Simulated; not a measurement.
`N=CC=S` + `O[SiH2]O` → `O[SiH2]OC=S` + `C=N`  (substitution at a C–C bond)

Isolated molecules relaxed with PBE0-D4/def2-TZVP; ΔE leaves out vibrations. CBS: MP2 limit from def2 TZ/QZ plus the TZ coupled-cluster correction, frozen cores. This one scheme is used for every species. DFT in def2-TZVPP. Each species was taken in one conformer, which may not be the lowest.

```csv
species,PBE0-D4 energy (Eh)
`N=CC=S`,-530.67838
`O[SiH2]O`,-442.23737
`O[SiH2]OC=S`,-878.35391
`C=N`,-94.55263
```

(1) Work out ΔE.

Largest T1 diagnostic among the species: 0.016.

## Answers

(1) ΔE = (-878.35391) + (-94.55263) − (-530.67838) − (-442.23737) = 0.00921 Eh = +0.25 eV. CCSD(T)/CBS gives +0.34 eV.

In def2-TZVPP, CCSD(T) changes the Hartree–Fock value by +0.17 eV (the triples alone add +0.02 eV) and MP2 changes it by +0.21 eV. Leaving LDA and LC-ωPBE aside and taking each functional with its dispersion term where it has one, the values, not all of them listed here, spread over 0.09 eV, from BLYP-D4 to PBE-QIDH. At CCSD(T), def2-SVP lies −0.09 eV from the extrapolated value and def2-TZVPP −0.02 eV.

Wall times of runs on species here (5 to 9 atoms): BLYP-D4/def2-TZVPP single point (4 runs), 0.8 to 1.8 s each; PBE0-D4/def2-TZVP vibrational analysis (4 runs), 11 s to 1.7 min each. They ran on 2 to 4 threads of Arm Neoverse V1 (where recorded). Some hosts were shared with other jobs. The program was a development build.
